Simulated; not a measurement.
CH4OSeSi can be A, `O[SiH]1C[Se]1`, or B, `C1O[SiH2][Se]1`.

Calculated with an electronic-structure code (gas phase, PBE0-D4/def2-TZVP geometries, no zero-point term in ΔE). CCSD(T)/CBS adds triple-zeta CCSD(T) − MP2 to the extrapolated MP2 energy (def2 sets, frozen cores). DFT in def2-TZVPP. B3LYP here is the variant with VWN-RPA as its local correlation; programs differ in this. For Se outer-core shells are correlated without core-valence functions, which leaves a few kJ/mol of doubt a bond. Scalar relativity is left out up to krypton. One conformer a species, not always the lowest.

(1) Which is lower in electronic energy at CCSD(T)/CBS, and by how much? (An estimate is asked.)

(2) Give E(B) − E(A) in kcal/mol with CCSD(T)/def2-TZVPP, B3LYP, HF/def2-TZVPP, ωB97M-V, MP2/def2-TZVPP, B2PLYP, PBE-D4. (Best estimate.)

Largest T1 diagnostic: 0.011.

Answers

(1) The calculation gave: A, by 14.5 kcal/mol.

(2) The calculation gave: CCSD(T)/def2-TZVPP 13.6, B3LYP 13.9, HF/def2-TZVPP 10.8, ωB97M-V 13.8, MP2/def2-TZVPP 15.3, B2PLYP 14.3, PBE-D4 14.5. None reverses the order clearly.

In def2-TZVPP, CCSD(T) changes the Hartree–Fock value by +2.8 kcal/mol (the triples alone add +0.4 kcal/mol) and MP2 changes it by +4.5 kcal/mol.

Wall-clock times of runs on species here (8 atoms): PBE-D4/def2-TZVPP single point (2 runs), 1.9 to 2.1 s each; B97M-V/def2-TZVPP single point, 7.5 s; PBE0-D4/def2-TZVP relaxation (2 runs), 24 to 25 s each; PBE0-D4/def2-TZVP vibrational analysis, 93 s. They ran on 4 threads of Arm Neoverse V1. The hosts were shared, so the times are rough. The program was a development build.
